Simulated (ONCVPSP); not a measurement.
uranium: variants of one ONCV potential

Base potential:

| Quantity | Value |
| --- | --- |
| Element | uranium |
| Generator | ONCVPSP 4.0.1 |
| Type | optimised norm-conserving Vanderbilt (ONCV) |
| Functional | LDA (Perdew-Wang 92) |
| Relativity | non-relativistic |
| Frozen core | [Xe] 4f14 |
| Valence charge | 24 |
| Reference configuration | 5d10 5f3 6s2 6p6 6d1 7s2 |
| Partial waves | 6s+7s: rc 3.20 bohr, ncon 4, nbas 7, qcut 4.6 1/bohr, 2 projectors; 6p: rc 2.45 bohr, ncon 5, nbas 9, qcut 5.3 1/bohr, 2 projectors, debl 3 Ha; 5d+6d: rc 1.35 bohr, ncon 5, nbas 9, qcut 13.5 1/bohr, 2 projectors; 5f: rc 1.65 bohr, ncon 4, nbas 9, qcut 9.7 1/bohr, 2 projectors, debl 1.1 Ha |
| Local potential | polynomial inside 1.25 bohr (lpopt 4, dvloc0 0 Ha) |
| Core correction | none |

Cutoffs, loose and tight: the cutoffs (Ha) at which the residual kinetic energy of the hardest occupied pseudo-wave falls to 1 and 0.1 mHa per electron. They do not see the model core or the augmentation charge, which bear on the density cutoff. Test errors are all-electron minus pseudo excitation energies from the reference, over the configurations 5d10 5f3 6s2 6p6 6d1 7s1; 5d10 5f3 6s2 6p6 6d1 7s0; 5d10 5f3 6s2 6p6 6d0 7s0; 5d10 5f3 6s2 6p6 6d2 7s0. A dash means not determined; rows that change the core or the reference have their own tests. The largest error is taken over the tests solved by every variant that gives reliable tests at all: 5d10 5f3 6s2 6p6 6d1 7s0; 5d10 5f3 6s2 6p6 6d1 7s1; 5d10 5f3 6s2 6p6 6d2 7s0.

A true bound ghost makes a file unfit for plane-wave use even where its test errors are small: the radial tests pick states by their node count and pass the ghost by.

```tsv
change	outcome	cutoff, loose	cutoff, tight	bound ghosts	GHOST(+) flags above zero	largest test error (meV)
base	generated	41 Ha	66 Ha	s	p	-3.1
local potential polynomial inside 1.25 bohr (lpopt 4, dvloc0 -2.5 Ha)	generated	41 Ha	66 Ha	s	p	-3.1
local potential polynomial inside 1.25 bohr (lpopt 4, dvloc0 -1 Ha)	generated	41 Ha	66 Ha	s	p	-3.1
local potential polynomial inside 1.25 bohr (lpopt 4, dvloc0 1.5 Ha)	generated	41 Ha	66 Ha	s	p	-3.2
local potential polynomial inside 1.25 bohr (lpopt 4, dvloc0 2.5 Ha)	generated	41 Ha	66 Ha	s	p	-6.0
local potential polynomial inside 1.25 bohr (lpopt 4, dvloc0 4.5 Ha)	generated	41 Ha	66 Ha	s	p	-3.0
local potential polynomial inside 1.25 bohr (lpopt 4, dvloc0 5 Ha)	generated	41 Ha	66 Ha	s	p	-3.0
local potential polynomial inside 1.25 bohr (lpopt 4, dvloc0 6.5 Ha)	generated	41 Ha	66 Ha	none	s, p	-3.0
local potential polynomial inside 1.25 bohr (lpopt 4, dvloc0 8 Ha)	generated	41 Ha	66 Ha	none	s, p	-3.1
local potential polynomial inside 1.25 bohr (lpopt 4, dvloc0 9.5 Ha)	generated	41 Ha	66 Ha	none	s	-3.1
```

Reading the sweep of the dvloc0 (base included, trends over the rows without a ghost): Bound ghosts are found at -2.5, -1, 0, 1.5, 2.5, 4.5, 5 Ha.

Timing: 10 timed runs behind this needed 4.8 to 5.8 s of wall time each (median 5.3 s), on one thread (processor not recorded).
